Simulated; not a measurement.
Results of a calculation; reference values are marked as such.
All-electron atom: Bh VIII in [Rn] 5f14.

Level of theory: Dirac Kohn-Sham, PBE, spin-unpolarised, spherical densities, point nucleus (a radial shooting solver on a logarithmic mesh with Libxc functionals).

Energy parts (Ry):
part                        energy
total                  -83750.5189
kinetic                115752.0288
electron-nucleus      -227868.7329
Hartree                 29645.3471
exchange-correlation    -1279.1619

Orbitals (lengths in bohr, moments of r in powers of bohr; <r^-3> diverges for s and p1/2; r(max) is where P^2 peaks; r(90%) holds 90 % of the orbital's charge):
orbital  occ.  eigenvalue (Ry)  r(90%)    r(max)  <r^-3>      <r>  small-component weight
1s1/2       2        -12513.46  0.0201  0.005883       -  0.01063                1.85e-01
2s1/2       2        -2492.081  0.0703   0.03761       -  0.04373                4.51e-02
2p1/2       2        -2411.139  0.0599   0.02535       -  0.03450                4.52e-02
2p3/2       4        -1792.238  0.0767   0.03652   62070  0.04706                3.52e-02
3s1/2       2        -662.8983   0.171    0.1077       -   0.1153                1.58e-02
3p1/2       2        -626.8412   0.164   0.09868       -   0.1073                1.57e-02
3p3/2       4        -478.6904   0.195    0.1205   16500   0.1297                1.27e-02
3d3/2       4        -426.5945   0.173   0.09142    2979   0.1109                1.26e-02
3d5/2       6        -399.9754   0.181   0.09686    2063   0.1171                1.20e-02
4s1/2       2        -188.5071   0.356    0.2386       -   0.2480                6.04e-03
4p1/2       2        -171.7235   0.355    0.2337       -   0.2445                5.93e-03
4p3/2       4        -130.3042   0.412    0.2740    4726   0.2860                4.79e-03
4d3/2       4        -105.3292   0.411    0.2601   827.0   0.2781                4.56e-03
4d5/2       6        -98.35872   0.426    0.2707   553.4   0.2894                4.32e-03
4f5/2       6        -65.48966   0.412    0.2230   148.0   0.2696                3.97e-03
4f7/2       8        -63.48042   0.419    0.2275   135.2   0.2749                3.86e-03
5s1/2       2        -51.01551   0.698    0.4791       -   0.4959                2.21e-03
5p1/2       2        -43.85340   0.721    0.4865       -   0.5077                2.09e-03
5p3/2       4        -32.46877   0.839    0.5641    1290   0.5919                1.64e-03
5d3/2       4        -22.36484   0.917    0.5883   199.6   0.6343                1.40e-03
5d5/2       6        -20.72284   0.956    0.6112   130.6   0.6609                1.31e-03
5f5/2       6         -9.12221    1.24    0.6797   23.46   0.8093                8.70e-04
5f7/2       8         -8.81621    1.27    0.6936   20.98   0.8287                8.34e-04
6s1/2       2        -13.45946    1.46    0.9724       -    1.039                6.09e-04
6p1/2       2        -11.06821    1.59     1.033       -    1.120                5.22e-04
6p3/2       4         -8.85019    1.87     1.221   242.9    1.325                3.78e-04

The highest occupied level is 5f7/2 at -119.95 eV. Summed over all electrons, <r^2> = 34.64 bohr^2, which gives a Langevin (diamagnetic) susceptibility term of -27.4 x 10^-6 cm^3/mol. For comparison, the ionisation energy in NIST's Atomic Spectra Database is 134 eV (theoretical). In exact Kohn-Sham theory the highest level is minus the ionisation energy, but local and semilocal functionals leave it too shallow, through self-interaction and a potential that decays too fast; potentials with the right tail come closer. The density falls to 0.001 e/bohr^3 at r = 2.70 bohr.

The calculation behind this took 0.23 s of wall time on one thread (processor not recorded).
